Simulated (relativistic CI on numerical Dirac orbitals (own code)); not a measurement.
**No⁶⁴⁺: q coefficients and field-shift factors**

These numbers are calculated, not measured: Dirac-Coulomb-Breit CI, KLI orbitals optimised for each configuration, derivatives by finite differences, unscaled Slater integrals, QED left out (own radial code, finite nucleus).

CI space (outside the closed core [Ar] 3d10): 4s2 4p6 4d2, 4s2 4p6 4d 4f, 4s2 4p5 4d3, 4s2 4p6 4f2, 4s2 4p4 4d4, 4s 4p6 4d2 4f, 4p6 4d4, 4s2 4p6 4f 5s. Levels of other configurations are missing.

With x = (α/α₀)² − 1 an excitation energy changes as ω = ω₀ + qx; K = 2q/ω₀ is the relative enhancement. Terms are leading LS components, so labels can repeat. The field-shift factor is F = δν/δ⟨r²⟩ for the transition from the lowest level.

Lowest level 4s2 4p6 4d2 3F_2.

```tsv
Level	ω₀ (cm⁻¹)	q (cm⁻¹)	K	F (GHz/fm²)
4s2 4p6 4d2 3P_0	110894	11230	0.203	0.53
4s2 4p6 4d2 3F_3	800227	853200	2.13	116
4s2 4p6 4d2 3P_2	849335	854300	2.01	117
4s2 4p6 4d2 3P_1	869998	858100	1.97	118
4s2 4p6 4d2 1G_4	874532	853600	1.95	119
4s2 4p6 4d2 3F_4	1640855	1.706e+06	2.08	233
4s2 4p6 4d2 1D_2	1679058	1.711e+06	2.04	235
4s2 4p6 4d2 1S_0	1783165	1.712e+06	1.92	236
4s2 4p5 4d3 3D°_2	2184591	184000	0.168	144
4s2 4p5 4d3 5D°_1	2222835	199300	0.179	151
4s2 4p5 4d3 3P°_0	2231369	183000	0.164	152
4s2 4p5 4d3 3F°_3	2246725	181700	0.162	142
4s2 4p5 4d3 5F°_3	2922467	1.029e+06	0.704	258
```

At this charge energies of transitions that change n are usually good to better than 1 %, and those within a shell (Δn = 0) to a few per cent.
